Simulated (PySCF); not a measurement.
Screening by computed properties: pick the candidate that meets the target.

Species are written as SMILES; each is one conformer at its optimised geometry, gas phase, non-relativistic unless stated; the electronic structure was computed with PySCF and density fitting.

Dipoles, sizes and rotational constants follow the conformer. The torsions of the flexible species, by atom-mapped SMILES:
- `[N:1]#[C:2][CH2:3][CH2:4][C@H:5]1[CH:6]=[C:7]1[C:8]#[N:9]`: C2–C3–C4–C5 -64°, C3–C4–C5–C6 -144°
- `[CH3:1][NH:2][SiH2:3][n:4]1[cH:5][n:6][n:7][c:8]1[F:9]`: C1–N2–Si3–N4 -172°, N2–Si3–N4–C5 21°
- `[N:1]#[C:2][c:3]1[cH:4][cH:5][cH:6][c:7]([OH:8])[cH:9]1`: H–O8–C7–C6 180°
- `[N:1]#[C:2][CH:3]([C:4]#[N:5])[C@@H:6]1[CH:7]=[CH:8][CH2:9]1`: C2–C3–C6–C7 -73°

The conformers of `C[C@@]1(C#N)CO[C@H](F)O1` aren't listed.

Question: Wanted: HOMO–LUMO gap between 7 eV and 8 eV (PBE0/def2-SVPD) and HOMO energy below -7.3 eV (PBE0/def2-SVPD), at GFN2-xTB geometries. Which candidate meets both?
A. `O=C1OCC(F)=C1F`
B. `[C@H]1(O[C@](CO1)(C)C#N)F`
C. `c1ccc2[nH]ncc2c1`
D. `N#CCC[C@H]1C=C1C#N`
E. `CC1=CN=CP=C1[SiH3]`
F. `Cc1ccpc([SiH3])n1`
G. `CN[SiH2]N1C=NN=C1F`

Answer: G. Computed values:
| species | HOMO–LUMO gap | HOMO energy |
| --- | --- | --- |
| Cc1ccpc([SiH3])n1 | 4.90 eV | -6.73 eV |
| CC1=CN=CP=C1[SiH3] | 5.02 eV | -6.98 eV |
| c1ccc2[nH]ncc2c1 | 5.67 eV | -6.58 eV |
| N#CCC[C@H]1C=C1C#N | 5.95 eV | -8.22 eV |
| O=C1OCC(F)=C1F | 6.90 eV | -8.51 eV |
| CN[SiH2]N1C=NN=C1F | 7.20 eV | -7.56 eV |
| [C@H]1(O[C@](CO1)(C)C#N)F | 8.97 eV | -9.09 eV |

Question: Wanted: dipole moment below 2.3 D (PBE0/def2-SVPD) and smallest rotational constant above 0.87 GHz (GFN2-xTB), at GFN2-xTB geometries. Which candidate meets both?
A. `c1cpc(nc1C)[SiH3]`
B. `CN[SiH2]n1cnnc1F`
C. `c1ccc2[nH]ncc2c1`
D. `FC1=C(F)OC=CO1`
E. `N#CC1=CC=CC(O)=C1`
F. `C1C(=C(F)C(=O)O1)F`
G. `[SiH3]c1pcncc1C`

Answer: C. Computed values:
| species | dipole moment | smallest rotational constant |
| --- | --- | --- |
| c1ccc2[nH]ncc2c1 | 1.73 D | 1.175 GHz |
| [SiH3]c1pcncc1C | 2.14 D | 0.838 GHz |
| c1cpc(nc1C)[SiH3] | 2.42 D | 0.777 GHz |
| FC1=C(F)OC=CO1 | 2.79 D | 1.356 GHz |
| N#CC1=CC=CC(O)=C1 | 3.64 D | 0.903 GHz |
| C1C(=C(F)C(=O)O1)F | 4.13 D | 1.268 GHz |
| CN[SiH2]n1cnnc1F | 6.87 D | 0.685 GHz |

Question: Wanted: lowest singlet excitation between 4.5 eV and 5 eV (TDDFT PBE0/def2-SVPD) and electronic spatial extent ⟨r²⟩ about the centre of nuclear charge below 940 bohr² (PBE0/def2-SVPD), at GFN2-xTB geometries. Which candidate meets both?
A. `CC1=CN=CP=C1[SiH3]`
B. `O=C1OCC(F)=C1F`
C. `n1c(F)n(cn1)[SiH2]NC`
D. `N#C[C@]12C=C[C@H](C=C1)O2`
E. `Cc1ccpc([SiH3])n1`
F. `FC1=C(F)OC=CO1`
G. `c1ccc2[nH]ncc2c1`

Answer: D. Computed values:
```csv
species,lowest singlet excitation,electronic spatial extent ⟨r²⟩ about the centre of nuclear charge
Cc1ccpc([SiH3])n1,3.38 eV,1468 bohr²
CC1=CN=CP=C1[SiH3],3.53 eV,1360 bohr²
FC1=C(F)OC=CO1,4.34 eV,777 bohr²
N#C[C@]12C=C[C@H](C=C1)O2,4.61 eV,904 bohr²
c1ccc2[nH]ncc2c1,4.87 eV,973 bohr²
O=C1OCC(F)=C1F,5.29 eV,821 bohr²
n1c(F)n(cn1)[SiH2]NC,5.88 eV,1591 bohr²
```

Question: Wanted: static isotropic polarisability between 60 au and 75 au (PBE0/def2-SVPD) and lowest triplet excitation (Tamm–Dancoff) above 4.2 eV (TDA PBE0/def2-SVPD), at GFN2-xTB geometries. Which candidate meets both?
A. `C1=CC=C2NN=CC2=C1`
B. `N#Cc1cccc(O)c1`
C. `N#CC(C#N)[C@@H]1C=CC1`
D. `FC1=C(F)OC=CO1`
E. `O=C1OCC(F)=C1F`
F. `[C@@H]1(F)O[C@@](C)(CO1)C#N`
G. `CC1=CN=CP=C1[SiH3]`

Answer: F. Computed values:
| species | static isotropic polarisability | lowest triplet excitation (Tamm–Dancoff) |
| --- | --- | --- |
| FC1=C(F)OC=CO1 | 51.5 au | 3.25 eV |
| O=C1OCC(F)=C1F | 53.1 au | 4.09 eV |
| [C@@H]1(F)O[C@@](C)(CO1)C#N | 67.4 au | 6.29 eV |
| N#CC(C#N)[C@@H]1C=CC1 | 82.3 au | 4.34 eV |
| N#Cc1cccc(O)c1 | 89.0 au | 3.59 eV |
| C1=CC=C2NN=CC2=C1 | 90.9 au | 3.48 eV |
| CC1=CN=CP=C1[SiH3] | 115.6 au | 3.08 eV |

Time and hardware: 11 timed runs behind this (TDDFT PBE0/def2-SVPD; inputs of 10 to 16 atoms) took 22 to 66 s of wall time each (median 49 s), on one thread of various AMD EPYC, Arm Neoverse and Intel Xeon processors (where recorded). Some hosts were shared with other jobs.
